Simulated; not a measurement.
Reaction (cleavage of the Ge–Si bond): `F[Si](F)(Cl)[GeH3]` + `OCS` → `OC[S][GeH3]` + `F[SiH](F)Cl`

Isolated molecules relaxed with PBE0-D4/def2-TZVP; ΔE leaves out vibrations. CCSD(T)/CBS is the MP2 limit (def2-TZVPP, def2-QZVPP) plus CCSD(T) − MP2 in def2-TZVPP, frozen cores. Functionals use def2-TZVPP. B3LYP here is the variant with VWN-RPA as its local correlation; programs differ in this. For Ge outer-core shells are correlated without core-valence functions, which leaves a few kJ/mol of doubt a bond. Scalar relativity is left out up to krypton. Each species was taken in one conformer, which may not be the lowest.

`F[Si](F)(Cl)[GeH3]`:

Cartesian coordinates in Å:
```
F -0.154 0.746 -2.140
Si -0.758 0.462 -0.703
F -1.314 1.846 -0.167
Cl -2.342 -0.790 -0.936
Ge 0.884 -0.423 0.755
H 2.040 0.576 0.894
H 0.243 -0.674 2.125
H 1.401 -1.743 0.172
```

`OCS`:

```xyz
7

O    -1.137   -0.353   -0.357
C     0.146    0.212   -0.263
S     1.265   -0.905    0.585
H    -1.717    0.289   -0.780
H     0.604    0.362   -1.248
H     0.129    1.172    0.262
H     0.709   -0.778    1.801
```

`OC[S][GeH3]`:

Cartesian coordinates in Å:
```
O -0.258 0.512 2.031
C -1.051 -0.003 1.011
S -0.313 -1.401 0.087
Ge 0.885 -0.268 -1.392
H 0.556 0.856 1.653
H -1.943 -0.415 1.484
H -1.362 0.764 0.293
H 1.668 -1.298 -2.213
H 1.860 0.681 -0.666
H -0.042 0.572 -2.288
```

`F[SiH](F)Cl`:

```xyz
5

F     0.841   -0.258   -1.325
Si   -0.064    0.032   -0.067
F     0.078    1.564    0.279
Cl    0.607   -1.059    1.492
H    -1.461   -0.279   -0.378
```

Question: Is it downhill or uphill in electronic energy at CCSD(T)/CBS, and by how much? (Estimate.)

Answer: the program gave: Downhill: ΔE = -10.0 kcal/mol.

Question: What do these levels give: PBE-D4, PBE0-D4, B3LYP-D4, ωB97M-V, B2PLYP, PBE, MP2/def2-TZVPP, CCSD/def2-TZVPP, HF/def2-QZVPP, SCS-MP2/def2-QZVPP, HF/CBS(def2), MP2/CBS(def2)? (Best estimate.)

Answer: the program gave: PBE-D4 -7.9, PBE0-D4 -8.6, B3LYP-D4 -9.1, ωB97M-V -9.4, B2PLYP -10.1, PBE -7.8, MP2/def2-TZVPP -11.9, CCSD/def2-TZVPP -9.9, HF/def2-QZVPP -11.7, SCS-MP2/def2-QZVPP -11.6, HF/CBS(def2) -11.7, MP2/CBS(def2) -11.6 kcal/mol.

Largest T1 diagnostic among the species: 0.012.

From PBE to PBE0 (25 % exact exchange), in def2-TZVPP and without D4, ΔE moves by −0.7 kcal/mol.

Wall-clock times of runs on species here (5 to 10 atoms): PBE-D4/def2-TZVPP single point (4 runs), 1.1 to 2.9 s each; B3LYP-D4/def2-TZVPP single point (4 runs), 1.6 to 6 s each; B97M-V/def2-TZVPP single point (3 runs), 3.3 to 10 s each; MP2/def2-QZVPP single point (4 runs), 7.5 to 24 s each; PBE0-D4/def2-TZVP relaxation (4 runs), 11 to 59 s each; CCSD(T)/def2-TZVPP single point (4 runs), 12 s to 3.9 min each. They ran on 2 to 4 threads of Arm Neoverse V1 or Intel Xeon Platinum 8488C (where recorded). Some hosts were shared, so the times are rough. The program was a development build.
